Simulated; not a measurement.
Reactions of H4SSiTe, SMILES `S[SiH2][TeH]`.

Program: an electronic-structure code. Geometries: PBE0-D4/def2-TZVP. ΔE: electronic, gas phase. CCSD(T)/CBS is the MP2 limit (def2-TZVPP, def2-QZVPP) plus CCSD(T) − MP2 in def2-TZVPP, frozen cores. This one scheme is used for every species. Elements past krypton have def2 core potentials. For Ga, In, Te outer-core shells are correlated without core-valence functions, which leaves a few kJ/mol of doubt a bond. Scalar relativity is left out up to krypton. Each species was taken in one conformer, which may not be the lowest. Close contacts that the SMILES don't draw, and that count in the energies: Ga···Cl 2.76 Å in `ClC[SiH2][GaH2]`.

```
                                                                  reaction  CCSD/CBS(def2) (kJ/mol)  MP2/CBS(def2) (kJ/mol)  CCSD(T)/CBS(def2) (kJ/mol)
                         `S[SiH2][TeH]` + `CSCO` → `OC[SiH2][TeH]` + `CSS`                       81                      86                          82
`S[SiH2][TeH]` + `[AlH2][CH2][SiH3]` → `[SiH3][CH2][AlH][TeH]` + `[SiH3]S`                      -70                     -69                         -70
 `S[SiH2][TeH]` + `CO[SiH](O)[SiH3]` → `O[SiH]([SiH3])[TeH]` + `CO[SiH2]S`                        5                       2                           4
   `S[SiH2][TeH]` + `ClC[SiH2][GaH2]` → `ClC[SiH2][TeH]` + `S[SiH2][GaH2]`                        5                       8                           7
    `S[SiH2][TeH]` + `C=[N][AlH][NH2]` → `N[SiH2][TeH]` + `C=[N][AlH][SH]`                      -21                     -19                         -21
 `S[SiH2][TeH]` + `[CH3][InH][SH]` → `[SiH3][TeH]` + `[CH3][In]([SH])[SH]`                      -41                     -41                         -41
                                  `S[SiH2][TeH]` + H₂O → `O[SiH2]S` + H₂Te                      -36                     -26                         -33
                               `S[SiH2][TeH]` + CH₃OH → `CO[SiH2]S` + H₂Te                      -34                     -25                         -31
         `S[SiH2][TeH]` + `O[SiH](F)CCl` → `O[SiH](F)[SiH2]S` + `ClC[TeH]`                      121                     126                         118
                           `S[SiH2][TeH]` + `C=O` → `O=C[TeH]` + `[SiH3]S`                       70                      71                          66
```

Largest T1 diagnostic: 0.016, for `O=C[TeH]`.

Wall times of runs on species here (3 to 13 atoms): PBE0-D4/def2-TZVPP single point (28 runs), 0.2 to 4.8 s each on 2 to 4 threads; MP2/def2-QZVPP single point (23 runs), 5.5 to 38 s each on 2 to 4 threads; PBE0-D4/def2-TZVP relaxation (28 runs), 0.8 to 77 s each on 2 to 4 threads, plus one NVIDIA H100 GPU for one of the runs; PBE0-D4/def2-TZVP vibrational analysis (24 runs), 0.8 s to 4.1 min each on 2 to 4 threads, plus one NVIDIA H100 GPU for one of the runs. They ran on various AMD EPYC, Arm Neoverse and Intel Xeon processors (where recorded). Some hosts and some GPUs were shared, so the times are rough. The program was a development build.
